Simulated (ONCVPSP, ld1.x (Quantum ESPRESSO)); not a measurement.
**Pseudopotentials across the periodic table**

Generated with ld1.x 7.5 (TM, RRKJ, ultrasoft, PAW), atompaw 4.2 or ONCVPSP 4.0.1. The cutoff is in Ry: for ld1.x and atompaw files where the sum of valence levels is converged to 10 mRy in a Bessel basis, for ONCV files where the hardest occupied wave has 1 mHa per electron of residual kinetic energy. The error is the largest all-electron minus pseudo excitation energy over each file’s own test configurations (ionisations up to +4, promotions, holes and added fractions of an electron), all of which were solved. The labels leave out finer settings (local radius, basis sizes, second energies), which also bear on the numbers. Spin-polarised tests are not counted. The rows are a selection from randomly drawn settings: files with unsolved tests, undetermined cutoffs or missed reference levels are left out.

A true bound ghost makes a file unfit for plane-wave use even where its test errors are small: the radial tests pick states by their node count and pass the ghost by.

| element | potential | cutoff (Ry) | largest error (meV) | bound ghosts |
| --- | --- | --- | --- | --- |
| O | ONCV, PBE, fully relativistic, rc 0.95/1.25/1.42 (spd), local smoothed, core correction yes, reference 2s2 2p4, qcut 5.9/14/7.8, projectors 2/2/2 | 232 | +305 | none |
| P | ONCV, LDA (Perdew-Wang 92), non-relativistic, rc 0.80/0.85/0.75 (spd), local d, core correction yes, reference 2s2 2p6 3s2 3p3, qcut 17.6/16.4/11.4, projectors 2/2/0 | 219 | +525 | none |
| Co | ONCV, PBEsol, scalar-relativistic, rc 1.15/0.75/1.45 (spd), local smoothed, core correction yes, reference 3s2 3p6 3d7 4s2, qcut 11.3/9.1/12.8, projectors 2/1/2 | 245 | -73 | none |
| Ga | ONCV, PBEsol, scalar-relativistic, rc 1.95/1.65/1.35 (spd), local smoothed, core correction yes, reference 3d10 4s2, qcut 3.5/4.9/14.1, projectors 3/2/2 | 138 | -76 | none |
| In | ONCV, LDA (Perdew-Zunger), scalar-relativistic, rc 1.40/1.35/1.35 (spd), local d, core correction yes, reference 4s2 4p6 4d10 5s2, qcut 10.9/7.9/11.4, projectors 3/3/0 | 86 | -67 | p |
| Po | ONCV, PBE, scalar-relativistic, rc 1.90/1.85/1.55 (spd), local smoothed, core correction no, reference 5d10 6s2 6p2, qcut 3.6/5.3/11.6, projectors 2/3/2 | 61 | +16 | s, p |
| Rn | ONCV, PBE, scalar-relativistic, rc 1.10/1.55/1.60 (spd), local smoothed, core correction no, reference 5s2 5p6 5d10 6s2 6p5, qcut 9.2/8.7/10, projectors 2/2/3 | 86 | -51 | none |

(1) Fill in the row for Ni: ONCV, Wu-Cohen, scalar-relativistic, rc 1.05/1.00/0.90 (spd), local d, core correction yes, reference 3s2 3p6 3d8 4s2, qcut 13/13.2/14.4, projectors 2/2/0.

(2) Fill in the row for Sn: TM, revPBE, scalar-relativistic, rc 1.44/1.98/1.74 (spd), local s, core correction yes, reference 5s2 5p2.

Answers

(1) cutoff 187 Ry, largest error -15 meV, bound ghosts: s.

(2) cutoff 45 Ry, largest error -296 meV, bound ghosts: p, d.

Cost: 9 timed runs behind this took 1.9 to 6.5 s of wall time each (median 4.5 s), on one thread (processor not recorded).
